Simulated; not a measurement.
`C[SiH2]C(C)O` → ethanol + `C[SiH]`  (silylene formation by 1,1-elimination)

Gas-phase electronic energies from the program, PBE0-D4/def2-TZVP geometries. CCSD(T)/CBS is the MP2 limit (def2-TZVPP, def2-QZVPP) plus CCSD(T) − MP2 in def2-TZVPP, frozen cores. This one scheme is used for every species. DFT in def2-TZVPP. One conformer a species, not always the lowest.

`C[SiH2]C(C)O`:

```xyz
15

C    -1.777   -1.203    0.111
Si   -0.655   -0.092   -0.894
C     1.039    0.160   -0.073
C     0.956    0.961    1.209
O     1.919    0.867   -0.950
H    -1.315   -2.178    0.282
H    -1.999   -0.755    1.083
H    -2.726   -1.366   -0.406
H    -0.399   -0.700   -2.236
H    -1.288    1.238   -1.108
H     1.467   -0.828    0.165
H     1.955    1.109    1.629
H     0.346    0.443    1.953
H     0.518    1.945    1.025
H     1.959    0.399   -1.788
```

`CCO`:

```xyz
9

C    -0.132    0.747    0.509
C     0.004   -0.240   -0.630
O     0.759   -1.382   -0.280
H    -0.678    1.638    0.187
H     0.852    1.054    0.871
H    -0.682    0.307    1.347
H     0.539    0.217   -1.466
H    -0.989   -0.529   -1.002
H     0.327   -1.811    0.463
```

`C[SiH]`:

Cartesian coordinates in Å:
```
C -0.197 -0.324 -0.369
Si 0.741 1.262 0.063
H 0.315 -1.189 0.073
H -0.313 -0.488 -1.441
H -1.190 -0.301 0.098
H 0.645 1.040 1.575
```

| level | ΔE (eV) |
| --- | --- |
| BLYP | 1.84 |
| CCSD/CBS(def2) | 2.17 |

Q: What does CCSD(T)/CBS give? (Estimate.)

A: Computed: +2.22 eV. The listed levels differ from it by -0.38, -0.05 eV.

Largest T1 diagnostic among the species: 0.012.

From BLYP to BHLYP (50 % exact exchange), in def2-TZVPP and without D4, ΔE moves by +0.26 eV. In def2-TZVPP, CCSD(T) changes the Hartree–Fock value by +0.23 eV (the triples alone add +0.05 eV) and MP2 changes it by +0.42 eV. At CCSD(T), def2-SVP lies −0.17 eV from the extrapolated value and def2-TZVPP −0.06 eV.

CCSD(T)/CBS has its own doubt, a few kJ/mol and more with outer-core shells, so smaller differences from it don't rank the levels.

Wall times of runs on species here (6 to 15 atoms): CCSD(T)/def2-SVP single point (3 runs), 0.5 to 11 s each on 2 to 4 threads; PBE0-D4/def2-TZVPP single point (3 runs), 0.9 to 4.3 s each on 2 to 4 threads; PBE0-D4/def2-TZVP relaxation (3 runs), 9 to 36 s each on 2 to 4 threads; CCSD(T)/def2-TZVPP single point (3 runs), 4.3 s to 18 min each on 2 to 4 threads; PBE0-D4/def2-TZVP vibrational analysis (3 runs), 24 s to 4.8 min each on 2 to 4 threads; CCSD(T)/def2-QZVPP single point, 3.9 min on 2 threads. The processor was Arm Neoverse V1 (where recorded). Some hosts were shared with other jobs. The program was a development build.
